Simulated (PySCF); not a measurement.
These 3 structures share the formula C2H7ClSi. Method used: PBE0-D3(BJ)/def2-SVP geometry optimisation, gas phase (PySCF). Energies are electronic, without zero-point or thermal terms, for one conformer each. No frequencies were run at this level. Point groups hold within 0.08 Å.

Question: Rank from lowest to highest electronic energy at this level (kcal/mol).
A. `[CH3:1][CH2:2][SiH2:3][Cl:4]` with C1–C2–Si3–Cl4 -179°
B. `[SiH3:1][CH2:2][CH2:3][Cl:4]` with Si1–C2–C3–Cl4 180°
C. chlorodimethylsilane (`C[SiH](Cl)C`)

Answer: C (0.0), A (13.2), B (50.2).

| SMILES | E (Eh) | E rel (kcal/mol) | dipole (D) | point group | A, B, C (MHz) |
| --- | --- | --- | --- | --- | --- |
| C[SiH](C)Cl | -829.53151 | 0.0 | 2.14 | – | 5349, 3225, 2275 |
| CC[SiH2]Cl | -829.51042 | 13.2 | 2.01 | Cs | 14327, 1860, 1714 |
| [SiH3]CCCl | -829.45152 | 50.2 | 1.42 | Cs | 22484, 1432, 1392 |

How do the relative energies change in single points at PBE0/pcSseg-1 (no added dispersion term) on the same geometries?

| SMILES | PBE0-D3(BJ)/def2-SVP (kcal/mol) | PBE0/pcSseg-1 (kcal/mol) | shift |
| --- | --- | --- | --- |
| C[SiH](C)Cl | 0.0 | 0.0 | 0.0 |
| CC[SiH2]Cl | 13.2 | 13.8 | +0.6 |
| [SiH3]CCCl | 50.2 | 49.9 | -0.3 |

Each column counts from its own lowest isomer. The order is unchanged; the largest shift is 0.6 kcal/mol.

Wall times with 11 atoms in the input: PBE0/pcSseg-1 NMR shielding (3 runs), 7.7 to 13 s each; PBE0-D3(BJ)/def2-SVP geometry optimisation (3 runs), 12 to 14 s each. They ran on one thread of Intel Xeon Platinum 8375C (where recorded). This isn't a like-for-like benchmark. Some hosts were shared with other jobs.
